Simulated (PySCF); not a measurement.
Calculation: PySCF 2.14.0 with PBE-D3(BJ)/def2-TZVP // B3LYP-D3(BJ)/def2-TZVP. All species are isolated molecules in the gas phase. One relaxed conformer stands for a flexible species; it need not be the lowest. Delta-SCF ions had no search for a lower state. Excitations are Tamm–Dancoff values on a coarser integration grid. The basis has no diffuse functions, so Rydberg states are missing or too high.

Reference species (SMILES): `C1C(=CC1)C` (neutral, multiplicity 1).

The vertical ionisation energy (Delta-SCF) comes out as 8.82 eV. The brightest of the four lowest singlets (TDA) is 7.24 eV.

Changed species: `C/C=C\C=C` (C–C–C–C torsion 180°).

Predict the effect on the vertical ionisation energy (Delta-SCF) and brightest of the four lowest singlets (TDA).

the vertical ionisation energy (Delta-SCF) drops by 0.41 eV, to 8.41 eV; the brightest of the four lowest singlets (TDA) decreases by 1.37 eV, to 5.87 eV.
